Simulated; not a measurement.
All-electron atom: the uranium ion U43+ in [Kr] 4d10 4f3 (the NIST ground configuration). All-electron calculation, scalar-relativistic Kohn-Sham, LB94 model potential, spin-polarised, spherical densities, finite nucleus; open shells are filled with parallel spins first (spin-orbit coupling, left out, can overturn this in heavy ions); Fermi nuclear charge, rms radius 5.8571 fm. Program: a radial shooting solver on a logarithmic mesh with Libxc functionals.

Normalised radial functions P(r) = r R(r), r in bohr:

```
   r/bohr * 4p down, o 4f up (the largest magnitude, 2.08, reaches the edge; | marks zero, & curves that meet)
0.0006217                             &
0.0007065                             &
 0.000803                             &
0.0009127                             &
 0.001037                             &
 0.001179                             &
 0.001329                             &
 0.001511                             &
 0.001717                             &
 0.001952                             &
 0.002218                             o*
 0.002521                             o*
 0.002865                             o*
 0.003256                             o*
 0.003701                             o*
 0.004207                             o*
 0.004781                             o *
 0.005434                             o *
 0.006127                             o  *
 0.006963                             o  *
 0.007914                             o   *
 0.008995                             o   *
  0.01022                             o    *
  0.01162                             o     *
  0.01321                             o      *
  0.01501                             o       *
  0.01706                             o        *
  0.01939                             o         *
  0.02204                             o          *
  0.02504                             o          *
  0.02846                             o           *
  0.03209                             o           *
  0.03648                             |o         *
  0.04146                             |o       *
  0.04712                             |o     *
  0.05355                             | o *
  0.06086                             * o
  0.06917                        *    |  o
  0.07862                    *        |    o
  0.08936                *            |     o
   0.1016             *               |       o
   0.1154             *               |          o
   0.1312               *             |             o
   0.1491                   *         |                o
   0.1681                          *  |                   o
   0.1911                             |    *                o
   0.2172                             |             *         o
   0.2468                             |                    *   o
   0.2805                             |                        o*
   0.3188                             |                      o   *
   0.3624                             |                    o   *
   0.4118                             |                o   *
   0.4681                             |            o *
    0.532                             |        o*
   0.6046                             |     &
   0.6872                             |  &
   0.7748                             |*o
   0.8806                             *o
    1.001                             &
    1.138                             &
    1.293                             &
    1.469                             &
     1.67                             &
```

4p down: eigenvalue -2721.2 eV, 2 radial nodes at r = 0.0602, 0.177 bohr, <r> = 0.324 bohr, 90 % of the charge inside 0.464 bohr. 4f up: eigenvalue -2053.6 eV, 0 radial nodes, <r> = 0.303 bohr, 90 % of the charge inside 0.453 bohr.

Cost: the calculation behind this took 0.22 s on one thread (processor not recorded).
